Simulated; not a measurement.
The numbers below are computed, except where a source is named.
Problem. Excited configurations of Fr: one electron is placed in a higher orbital outside [Rn]. The ground configuration is [Rn] 7s1. Code: a radial shooting solver on a logarithmic mesh with Libxc functionals. Model: scalar-relativistic Kohn-Sham, PBE, spin-polarised, spherical densities, finite nucleus; open shells are filled with parallel spins first (spin-orbit coupling, left out, can overturn this in heavy ions); Fermi nuclear charge, rms radius 5.6951 fm. Excitation = E - E(ground); binding = E(ion) - E, where the ion is the core of charge +1; n* = 1/sqrt(2 binding) in atomic units, and the quantum defect is n - n*.

outer orbital  excitation (eV)  binding (eV)     n*  quantum defect  eigenvalue (eV)  <r> (bohr)
6f                       3.470         0.680  4.473           1.527           -0.405       27.81
7p                       1.623         2.527  2.320           4.680           -1.407       7.891
7d                       2.815         1.335  3.192           3.808           -0.739       14.02

Estimate the row for 6d.

Solution. excitation (eV) 1.961; binding (eV) 2.189; n* 2.493; quantum defect 3.507; eigenvalue (eV) -0.672; <r> (bohr) 6.883. The Delta-SCF ionisation energy is 4.150 eV (NIST Atomic Spectra Database: 4.073 eV, measured). Self-interaction in the functional shifts the binding energies and quantum defects, so they are the method's values and not measured ones.

Timing: 6 timed runs behind this took 0.25 to 0.66 s of wall time each (median 0.31 s), on one thread (processor not recorded).
